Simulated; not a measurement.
A nudged elastic band was laid between two geometries of C2H8AlNSi (13 atoms, charge 0, multiplicity 1).

The calculation used RKS CAM-B3LYP-D4/STO-3G.

```
movable images  : 7
climbing image  : yes
spring          : 5.0 eV/Å²
optimiser       : quadratic models (default)
start path      : IDPP
force threshold : 0.05 eV/Å
iteration limit : 60
end points      : relaxed
```

First end point:

```xyz
13
Properties=species:S:1:pos:R:3
C -1.503 0.199 1.118
N -0.607 0.826 0.140
Al 0.285 1.884 -0.807
C 0.160 0.030 -0.928
Si 1.421 -1.228 -0.352
H -2.340 -0.340 0.633
H -0.973 -0.533 1.757
H -1.937 0.968 1.778
H 0.657 3.301 -1.051
H -0.508 -0.424 -1.680
H 0.830 -2.407 0.230
H 2.237 -1.660 -1.457
H 2.299 -0.651 0.633
```

Last end point:

```xyz
13
Properties=species:S:1:pos:R:3
C -1.287 0.241 1.355
N -0.412 0.877 0.363
Al 0.544 1.925 -0.531
C 0.048 0.174 -0.924
Si 1.101 -1.364 -0.757
H -0.834 -0.676 1.779
H -1.479 0.937 2.188
H -2.265 -0.049 0.924
H 1.154 3.277 -0.602
H -0.784 -0.013 -1.626
H 0.368 -2.513 -0.287
H 1.679 -1.715 -2.029
H 2.186 -1.137 0.163
```

Task: Which bonds break or form, and what moves?

Result: No bond is made or broken. The dihedral H6–C1–N2–C4 goes from -60 to 60°. The two ends are copies of one structure, up to a mirror image or an exchange of like atoms.

Task: What energy profile does the band end with?

Result: It converged. The highest image is number 4 of 0 to 8, 6.4 kJ/mol above the ends, which have the same energy within 2 meV. A vibrational analysis at the climbing image gives one clearly imaginary mode, 165i cm⁻¹: a first-order saddle point. Limits of this set-up: minimal basis.

```csv
image,path coordinate (Å),energy (kJ/mol),dihedral H6–C1–N2–C4 (°)
0,0.00,0.0,-60
1,0.45,0.9,-46
2,0.89,3.1,-32
3,1.34,5.4,-16
4,1.79,6.4,0
5,2.24,5.4,16
6,2.68,3.1,32
7,3.13,0.9,47
8,3.58,0.0,60
```

Task: What is the geometry of the highest image?

Result: 
```xyz
13
Properties=species:S:1:pos:R:3:forces:R:3
C -1.342 0.255 1.319 -0.02 0.00 0.02
N -0.438 0.869 0.330 0.00 -0.02 -0.02
Al 0.535 1.920 -0.542 0.00 0.01 0.01
C 0.079 0.155 -0.930 0.01 0.00 0.00
Si 1.152 -1.363 -0.706 0.00 0.01 0.00
H -1.592 -0.777 1.025 0.00 -0.01 0.00
H -0.889 0.213 2.328 0.00 0.00 -0.01
H -2.293 0.813 1.413 0.00 0.00 0.00
H 1.128 3.279 -0.612 0.00 0.00 -0.01
H -0.720 -0.053 -1.663 0.00 0.01 0.00
H 0.421 -2.515 -0.241 0.00 0.00 0.01
H 1.776 -1.727 -1.952 0.00 0.00 0.00
H 2.202 -1.104 0.246 0.00 0.00 0.00
```

Task: What are the harmonic wavenumbers there?

Result: 165i, 100, 129, 187, 260, 374, 483, 575, 624, 676, 763, 803, 882, 1061, 1106, 1143, 1162, 1168, 1202, 1277, 1412, 1483, 1609, 1686, 1708, 2570, 2682, 2729, 2734, 3284, 3304, 3422, 3472 cm⁻¹.

The run took 95 s on 1 CPU thread of a shared host.
